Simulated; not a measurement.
These are PBE0-D3(BJ)/def2-SVP in values and carry that method's errors. No frequencies were computed at this level.

Input:
```yaml
crystal:
  periodic: [false, false, false]
  atoms:
    - { symbol: O, position_ang: [2.799362, -0.041048, -0.225987] }
    - { symbol: Si, position_ang: [1.35826, -0.766401, -0.097584] }
    - { symbol: O, position_ang: [1.25155, -2.003597, -1.126113] }
    - { symbol: O, position_ang: [1.135533, -1.230632, 1.430789] }
    - { symbol: O, position_ang: [0.238357, 0.387247, -0.47171] }
    - { symbol: Si, position_ang: [-1.365289, 0.236717, -0.655344] }
    - { symbol: O, position_ang: [-1.880131, 1.53916, -1.475924] }
    - { symbol: O, position_ang: [-1.629085, -1.173077, -1.427639] }
    - { symbol: O, position_ang: [-2.150566, 0.175739, 0.754408] }
    - { symbol: H, position_ang: [3.209815, 0.014911, -1.083454] }
    - { symbol: H, position_ang: [0.366548, -2.292535, -1.346456] }
    - { symbol: H, position_ang: [0.854078, -0.569912, 2.070267] }
    - { symbol: H, position_ang: [-1.420523, 1.807309, -2.266199] }
    - { symbol: H, position_ang: [-2.514171, -1.526718, -1.394626] }
    - { symbol: H, position_ang: [-1.883836, 0.754327, 1.467056] }
    - { symbol: O, position_ang: [0.27118, 1.430643, 2.187111] }
    - { symbol: H, position_ang: [0.31452, 1.315426, 1.229232] }
    - { symbol: H, position_ang: [1.044597, 1.942441, 2.432174] }
basis:
  gaussian: { orbitals: def2-svp }
hamiltonian:
  xc: pbe0
  dispersion: d3bj
relax:
  max_steps: 150
```

Output:

```
[...]
1883 factors; integrals over basis functions are off by at most 4.7e-4 eV
mean field -32231.07017252 eV, -1184.4699818360 hartree, gradient 1.5e-5 eV, S^2 0.000000; 0 other end points of the search recorded, 0 dependent functions left out
reference -32231.07020363 eV, -1184.4699829793 hartree; 50, 50 occupied and 138, 138 virtual orbitals, 1883 factors
relax step   3: F+E_penalty+E_count = -32231.49753288 eV  Δ(F+E_penalty+E_count) = -7.895e-2 eV  max|allowed force component| = 1.158e0 eV/Å  Δτ_max = 0.1553 Å  (29 SCF iters, accepted)
these checks for a lower state are left out or cut short: starts, cluster_reference, orbital_swaps, neighbouring_geometries, increment
1883 factors; integrals over basis functions are off by at most 4.5e-4 eV
mean field evaluation 32: about -32231.1486 eV, gradient 3.5e-1 eV
mean field -32231.14938618 eV, -1184.4728928845 hartree, gradient 8.0e-6 eV, S^2 0.000000; 0 other end points of the search recorded, 0 dependent functions left out
reference -32231.14941719 eV, -1184.4728940241 hartree; 50, 50 occupied and 138, 138 virtual orbitals, 1883 factors
relax step   4: F+E_penalty+E_count = -32231.57985938 eV  Δ(F+E_penalty+E_count) = -8.233e-2 eV  max|allowed force component| = 3.634e-1 eV/Å  Δτ_max = 0.2000 Å  (28 SCF iters, accepted)
these checks for a lower state are left out or cut short: starts, cluster_reference, orbital_swaps, neighbouring_geometries, increment
1883 factors; integrals over basis functions are off by at most 4.2e-4 eV
mean field -32231.14744850 eV, -1184.4728216760 hartree, gradient 2.6e-5 eV, S^2 0.000000; 0 other end points of the search recorded, 0 dependent functions left out
reference -32231.14747943 eV, -1184.4728228126 hartree; 50, 50 occupied and 138, 138 virtual orbitals, 1883 factors
relax step   5: F+E_penalty+E_count = -32231.57968605 eV  Δ(F+E_penalty+E_count) = +1.733e-4 eV  max|allowed force component| = 6.485e-1 eV/Å  Δτ_max = 0.1282 Å  (27 SCF iters, rejected (line search))
these checks for a lower state are left out or cut short: starts, cluster_reference, orbital_swaps, neighbouring_geometries, increment
1883 factors; integrals over basis functions are off by at most 4.2e-4 eV
mean field -32231.16526613 eV, -1184.4734764618 hartree, gradient 3.3e-5 eV, S^2 0.000000; 0 other end points of the search recorded, 0 dependent functions left out
reference -32231.16529715 eV, -1184.4734776017 hartree; 50, 50 occupied and 138, 138 virtual orbitals, 1883 factors
relax step   6: F+E_penalty+E_count = -32231.59578213 eV  Δ(F+E_penalty+E_count) = -1.592e-2 eV  max|allowed force component| = 2.097e-1 eV/Å  Δτ_max = 0.0641 Å  (25 SCF iters, accepted)
these checks for a lower state are left out or cut short: starts, cluster_reference, orbital_swaps, neighbouring_geometries, increment
1883 factors; integrals over basis functions are off by at most 4.2e-4 eV
mean field -32231.17082650 eV, -1184.4736808015 hartree, gradient 1.7e-5 eV, S^2 0.000000; 0 other end points of the search recorded, 0 dependent functions left out
reference -32231.17085738 eV, -1184.4736819364 hartree; 50, 50 occupied and 138, 138 virtual orbitals, 1883 factors
relax step   7: F+E_penalty+E_count = -32231.60341214 eV  Δ(F+E_penalty+E_count) = -7.630e-3 eV  max|allowed force component| = 1.805e-1 eV/Å  Δτ_max = 0.0951 Å  (28 SCF iters, accepted)
these checks for a lower state are left out or cut short: starts, cluster_reference, orbital_swaps, neighbouring_geometries, increment
1883 factors; integrals over basis functions are off by at most 4.3e-4 eV
mean field -32231.18339310 eV, -1184.4741426156 hartree, gradient 9.6e-6 eV, S^2 0.000000; 0 other end points of the search recorded, 0 dependent functions left out
reference -32231.18342410 eV, -1184.4741437547 hartree; 50, 50 occupied and 138, 138 virtual orbitals, 1883 factors
relax step   8: F+E_penalty+E_count = -32231.61381510 eV  Δ(F+E_penalty+E_count) = -1.040e-2 eV  max|allowed force component| = 6.889e-2 eV/Å  Δτ_max = 0.1500 Å  (28 SCF iters, accepted)
these checks for a lower state are left out or cut short: starts, cluster_reference, orbital_swaps, neighbouring_geometries, increment
1883 factors; integrals over basis functions are off by at most 4.3e-4 eV
mean field evaluation 64: about -32231.1929 eV, gradient 2.9e-2 eV
mean field -32231.18798105 eV, -1184.4743112197 hartree, gradient 2.7e-5 eV, S^2 0.000000; 0 other end points of the search recorded, 0 dependent functions left out
reference -32231.18801205 eV, -1184.4743123588 hartree; 50, 50 occupied and 138, 138 virtual orbitals, 1883 factors
relax step   9: F+E_penalty+E_count = -32231.61732565 eV  Δ(F+E_penalty+E_count) = -3.511e-3 eV  max|allowed force component| = 1.252e-1 eV/Å  Δτ_max = 0.0714 Å  (25 SCF iters, accepted)
these checks for a lower state are left out or cut short: starts, cluster_reference, orbital_swaps, neighbouring_geometries, increment
1883 factors; integrals over basis functions are off by at most 4.3e-4 eV
mean field -32231.18763452 eV, -1184.4742984851 hartree, gradient 6.6e-5 eV, S^2 0.000000; 0 other end points of the search recorded, 0 dependent functions left out
reference -32231.18766545 eV, -1184.4742996217 hartree; 50, 50 occupied and 138, 138 virtual orbitals, 1883 factors
relax step  10: F+E_penalty+E_count = -32231.61592693 eV  Δ(F+E_penalty+E_count) = +1.399e-3 eV  max|allowed force component| = 3.911e-1 eV/Å  Δτ_max = 0.1196 Å  (25 SCF iters, rejected (line search))
these checks for a lower state are left out or cut short: starts, cluster_reference, orbital_swaps, neighbouring_geometries, increment
1883 factors; integrals over basis functions are off by at most 4.3e-4 eV
mean field -32231.19216930 eV, -1184.4744651351 hartree, gradient 3.5e-5 eV, S^2 0.000000; 0 other end points of the search recorded, 0 dependent functions left out
reference -32231.19220027 eV, -1184.4744662731 hartree; 50, 50 occupied and 138, 138 virtual orbitals, 1883 factors
relax step  11: F+E_penalty+E_count = -32231.62150723 eV  Δ(F+E_penalty+E_count) = -4.182e-3 eV  max|allowed force component| = 4.148e-2 eV/Å  Δτ_max = 0.0597 Å  (24 SCF iters, accepted)
these checks for a lower state are left out or cut short: starts, cluster_reference, orbital_swaps, neighbouring_geometries, increment
1883 factors; integrals over basis functions are off by at most 4.3e-4 eV
mean field -32231.19557879 eV, -1184.4745904315 hartree, gradient 7.2e-5 eV, S^2 0.000000; 0 other end points of the search recorded, 0 dependent functions left out
reference -32231.19560973 eV, -1184.4745915684 hartree; 50, 50 occupied and 138, 138 virtual orbitals, 1883 factors
relax step  12: F+E_penalty+E_count = -32231.62416956 eV  Δ(F+E_penalty+E_count) = -2.662e-3 eV  max|allowed force component| = 1.384e-1 eV/Å  Δτ_max = 0.0993 Å  (25 SCF iters, accepted)
these checks for a lower state are left out or cut short: starts, cluster_reference, orbital_swaps, neighbouring_geometries, increment
1883 factors; integrals over basis functions are off by at most 4.3e-4 eV
mean field -32231.19645511 eV, -1184.4746226358 hartree, gradient 3.2e-5 eV, S^2 0.000000; 0 other end points of the search recorded, 0 dependent functions left out
reference -32231.19648606 eV, -1184.4746237730 hartree; 50, 50 occupied and 138, 138 virtual orbitals, 1883 factors
relax step  13: F+E_penalty+E_count = -32231.62508266 eV  Δ(F+E_penalty+E_count) = -9.131e-4 eV  max|allowed force component| = 1.173e-1 eV/Å  Δτ_max = 0.0233 Å  (25 SCF iters, accepted)
these checks for a lower state are left out or cut short: starts, cluster_reference, orbital_swaps, neighbouring_geometries, increment
1883 factors; integrals over basis functions are off by at most 4.3e-4 eV
mean field -32231.19744466 eV, -1184.4746590011 hartree, gradient 2.9e-5 eV, S^2 0.000000; 0 other end points of the search recorded, 0 dependent functions left out
reference -32231.19747562 eV, -1184.4746601389 hartree; 50, 50 occupied and 138, 138 virtual orbitals, 1883 factors
relax step  14: F+E_penalty+E_count = -32231.62625308 eV  Δ(F+E_penalty+E_count) = -1.170e-3 eV  max|allowed force component| = 6.155e-2 eV/Å  Δτ_max = 0.0558 Å  (25 SCF iters, accepted)
these checks for a lower state are left out or cut short: starts, cluster_reference, orbital_swaps, neighbouring_geometries, increment
1883 factors; integrals over basis functions are off by at most 4.3e-4 eV
mean field evaluation 96: about -32231.1977 eV, gradient 2.4e-5 eV
mean field -32231.19765108 eV, -1184.4746665866 hartree, gradient 3.4e-5 eV, S^2 0.000000; 0 other end points of the search recorded, 0 dependent functions left out
reference -32231.19768206 eV, -1184.4746677253 hartree; 50, 50 occupied and 138, 138 virtual orbitals, 1883 factors
relax step  15: F+E_penalty+E_count = -32231.62650465 eV  Δ(F+E_penalty+E_count) = -2.516e-4 eV  max|allowed force component| = 5.281e-2 eV/Å  Δτ_max = 0.0299 Å  (24 SCF iters, accepted)
these checks for a lower state are left out or cut short: starts, cluster_reference, orbital_swaps, neighbouring_geometries, increment
1883 factors; integrals over basis functions are off by at most 4.4e-4 eV
mean field -32231.19784821 eV, -1184.4746738310 hartree, gradient 3.1e-5 eV, S^2 0.000000; 0 other end points of the search recorded, 0 dependent functions left out
reference -32231.19787920 eV, -1184.4746749702 hartree; 50, 50 occupied and 138, 138 virtual orbitals, 1883 factors
relax step  16: F+E_penalty+E_count = -32231.62670452 eV  Δ(F+E_penalty+E_count) = -1.999e-4 eV  max|allowed force component| = 5.706e-2 eV/Å  Δτ_max = 0.0172 Å  (25 SCF iters, accepted)
these checks for a lower state are left out or cut short: starts, cluster_reference, orbital_swaps, neighbouring_geometries, increment
1883 factors; integrals over basis functions are off by at most 4.4e-4 eV
mean field -32231.19790515 eV, -1184.4746759237 hartree, gradient 1.9e-5 eV, S^2 0.000000; 0 other end points of the search recorded, 0 dependent functions left out
reference -32231.19793615 eV, -1184.4746770629 hartree; 50, 50 occupied and 138, 138 virtual orbitals, 1883 factors
relax step  17: F+E_penalty+E_count = -32231.62682168 eV  Δ(F+E_penalty+E_count) = -1.172e-4 eV  max|allowed force component| = 3.827e-2 eV/Å  Δτ_max = 0.0072 Å  (23 SCF iters, accepted)
these checks for a lower state are left out or cut short: starts, cluster_reference, orbital_swaps, neighbouring_geometries, increment
1883 factors; integrals over basis functions are off by at most 4.4e-4 eV
mean field -32231.19798933 eV, -1184.4746790173 hartree, gradient 1.9e-5 eV, S^2 0.000000; 0 other end points of the search recorded, 0 dependent functions left out
reference -32231.19802034 eV, -1184.4746801567 hartree; 50, 50 occupied and 138, 138 virtual orbitals, 1883 factors
relax step  18: F+E_penalty+E_count = -32231.62690776 eV  Δ(F+E_penalty+E_count) = -8.608e-5 eV  max|allowed force component| = 1.156e-2 eV/Å  Δτ_max = 0.0065 Å  (23 SCF iters, accepted)
these checks for a lower state are left out or cut short: starts, cluster_reference, orbital_swaps, neighbouring_geometries, increment
1883 factors; integrals over basis functions are off by at most 4.4e-4 eV
mean field -32231.19802530 eV, -1184.4746803390 hartree, gradient 1.6e-5 eV, S^2 0.000000; 0 other end points of the search recorded, 0 dependent functions left out
reference -32231.19805630 eV, -1184.4746814784 hartree; 50, 50 occupied and 138, 138 virtual orbitals, 1883 factors
relax step  19: F+E_penalty+E_count = -32231.62693504 eV  Δ(F+E_penalty+E_count) = -2.729e-5 eV  max|allowed force component| = 6.043e-3 eV/Å  Δτ_max = 0.0033 Å  (22 SCF iters, accepted)
1883 factors; integrals over basis functions are off by at most 4.4e-4 eV
mean field evaluation 128: about -32231.2027 eV, gradient 1.2e-1 eV
mean field -32231.19802530 eV, -1184.4746803390 hartree, gradient 1.6e-5 eV, S^2 0.000000; 1 other end points of the search recorded, 0 dependent functions left out
reference -32231.19805630 eV, -1184.4746814784 hartree; 50, 50 occupied and 138, 138 virtual orbitals, 1883 factors
Total energy: -32231.62696605 eV, -1184.4904436208 hartree
Atom 0 at     2.943113    -0.140174    -0.368607 Å, force     0.000082     0.002427     0.001967 eV/Å
Atom 1 at     1.428242    -0.741956    -0.172804 Å, force     0.000531    -0.006043    -0.005049 eV/Å
Atom 2 at     1.154456    -1.884818    -1.313803 Å, force    -0.001313     0.002590     0.004770 eV/Å
Atom 3 at     1.235295    -1.284066     1.359225 Å, force     0.001029     0.002589    -0.005384 eV/Å
Atom 4 at     0.320768     0.515350    -0.377874 Å, force    -0.000681    -0.002596     0.001556 eV/Å
Atom 5 at    -1.309714     0.407960    -0.646970 Å, force     0.000701     0.002301    -0.003581 eV/Å
Atom 6 at    -1.806087     1.486694    -1.778411 Å, force     0.001122     0.001819     0.000847 eV/Å
Atom 7 at    -1.533300    -1.159250    -1.182125 Å, force     0.003993    -0.001104    -0.001491 eV/Å
Atom 8 at    -2.155042     0.704722     0.716560 Å, force     0.000378     0.000312     0.002186 eV/Å
Atom 9 at     3.267326    -0.134654    -1.273502 Å, force     0.000708     0.000393    -0.000190 eV/Å
Atom 10 at     0.202805    -2.030021    -1.443021 Å, force    -0.000013    -0.001723    -0.001426 eV/Å
Atom 11 at     0.890576    -0.614153     1.971721 Å, force    -0.001881     0.000994     0.003975 eV/Å
Atom 12 at    -1.519931     1.316542    -2.679982 Å, force    -0.000918    -0.000310    -0.001865 eV/Å
Atom 13 at    -2.377394    -1.561441    -0.954063 Å, force    -0.003834    -0.001798     0.000729 eV/Å
Atom 14 at    -1.599822     0.823678     1.507477 Å, force    -0.000274     0.000204     0.002412 eV/Å
Atom 15 at     0.089713     1.110118     2.290295 Å, force     0.000380     0.002200    -0.000209 eV/Å
Atom 16 at     0.412208     1.402855     1.419735 Å, force    -0.000472    -0.000269     0.004077 eV/Å
Atom 17 at     0.356987     1.782613     2.926151 Å, force     0.000460    -0.001986    -0.003323 eV/Å
Dipole moment:    -0.170205     0.423134    -0.067697 e Å
```

Cost: roughly 2.2 core-minutes.
